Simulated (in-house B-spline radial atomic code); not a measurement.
Whole-atom quantities along the 106-electron series, configuration [Rn] 5f14 6d5 7s1. Computed with an all-electron radial atomic-structure program (B-spline basis): non-relativistic Hartree-Fock, average of the configuration, point nuclei.

For ions that NIST doesn't list, the configuration is carried over from the isoelectronic series.

This level leaves out relativity, spin-orbit splitting included, which matters for heavy ions.

```tsv
ion	Z	E/Z² (Eh)	Σ<r²> (bohr²)	n(0)/Z³ (bohr⁻³)	Lamb diamagnetic shielding (ppm)	repulsion over attraction
Hs2+	108	-3.2196	66.991	0.72555	14628	0.15613
Mt3+	109	-3.2305	60.338	0.72578	14803.2	0.15553
Ds4+	110	-3.2414	55.217	0.726	14978	0.15489
Rg5+	111	-3.2522	51.058	0.72622	15152.5	0.15424
Cn6+	112	-3.2628	47.567	0.72644	15326.7	0.15356
Fl8+	114	-3.2837	41.945	0.72688	15674.5	0.15216
Mc9+	115	-3.294	39.623	0.72709	15848.1	0.15145
Lv10+	116	-3.3041	37.547	0.7273	16021.6	0.15072
Ts11+	117	-3.3142	35.675	0.7275	16195	0.14999
Og12+	118	-3.3241	33.975	0.72771	16368.2	0.14926
```

**Question.** With what power of Z does the column «Σ<r²> (bohr²)» change over this range?

**Answer.** A fit of the logarithm of its size against log Z from Z = 108 to 118 has slope -7.49. Unscreened non-relativistic hydrogenic orbitals would give -2.

Run times: 10 timed runs behind this took 0.11 to 0.18 s of wall time each (median 0.16 s), on one thread (processor not recorded).
